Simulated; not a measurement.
All-electron atom: Tc13+ in [Ar] 3d10 4s2 (the NIST ground configuration).

Calculated with a radial shooting solver on a logarithmic mesh with Libxc functionals: non-relativistic Kohn-Sham, exchange-only LDA, spin-polarised, spherical densities, point nucleus; relativity is left out, which matters for an element this heavy.

Energy parts (hartree):
total: -4142.37442
kinetic: 4142.37442
electron-nucleus: -9556.38409
Hartree: 1381.17130
exchange: -109.53605

Orbitals (lengths in bohr, moments of r in powers of bohr; r(90%) holds 90 % of the orbital's charge):
orbital	occ.	eigenvalue (hartree)	r(90%)	<r^2>	<r>
1s	2	-756.0091	0.0631	0.001684	0.03548
2s	2	-114.6236	0.238	0.02815	0.1548
2p	6	-106.7056	0.215	0.02137	0.1325
3s	2	-27.80397	0.625	0.2061	0.4247
3p	6	-24.71922	0.628	0.2023	0.4176
3d	10	-19.04749	0.620	0.1822	0.3910
4s	2	-10.90908	1.35	1.014	0.9513

The highest occupied level is 4s at -296.85 eV. Virial ratio -V/T = 2.00000. The electron density at the nucleus is 5.545e+04 e/bohr^3. Summed over all electrons, <r^2> = 5.664 bohr^2, which gives a Langevin (diamagnetic) susceptibility term of -4.49 x 10^-6 cm^3/mol.

Cost: the calculation behind this needed 0.38 s (wall time) on one thread (processor not recorded).
